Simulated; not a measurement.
Reaction (hydrogenolysis of a C–Si bond): `CN1BC1[SiH3]` + H₂ → `CN1BC1` + SiH₄

Computed with an electronic-structure code on PBE0-D4/def2-TZVP structures; ΔE is electronic, products minus reactants. CBS: MP2 limit from def2 TZ/QZ plus the TZ coupled-cluster correction, frozen cores. This one scheme is used for every species. Functionals use def2-TZVPP. HSE06 is defined as in plane-wave codes.

```tsv
level	ΔE (kJ/mol)
LDA (SPW92)	-22.7
revPBE-D4	-15.8
r2SCAN0-D4	-25.7
HSE06-D4	-24.9
ωB97M-V	-25.5
BLYP	-36.4
HSE06	-31.4
CCSD/def2-TZVPP	-32.4
```

(1) What does CCSD(T)/CBS give? (Estimate.)

Largest T1 diagnostic among the species: 0.013.

Results:

(1) The program gave: -23.2 kJ/mol. The listed levels differ from it by 0.5, 7.4, -2.5, -1.7, -2.3, -13.2, -8.2, -9.2 kJ/mol.

From r2SCAN to r2SCAN0 (25 % exact exchange), in def2-TZVPP and without D4, ΔE moves by −3.9 kJ/mol. In def2-TZVPP, CCSD(T) changes the Hartree–Fock value by +25.1 kJ/mol (the triples alone add +5.4 kJ/mol) and MP2 changes it by +31.7 kJ/mol. Leaving LDA and LC-ωPBE aside and taking each functional with its dispersion term where it has one, the values, not all of them listed here, spread over 15.9 kJ/mol, from B2PLYP to revPBE-D4. LDA lies +5.5 kJ/mol from PBE without D4.

CCSD(T)/CBS has its own doubt, a few kJ/mol and more with outer-core shells, so smaller differences from it don't rank the levels.

Wall times of runs on species here (2 to 13 atoms): PBE0-D4/def2-TZVPP single point (4 runs), 0.05 to 2.5 s each; LC-wPBE/def2-TZVPP single point (2 runs), 2.2 to 2.4 s each; wB97M-V/def2-TZVPP single point (4 runs), 0.15 to 11 s each; PBE0-D4/def2-TZVP vibrational analysis (4 runs), 0.15 s to 2.5 min each. They ran on 2 to 4 threads of Arm Neoverse V2 (where recorded). Some hosts were shared with other jobs. The program was a development build.
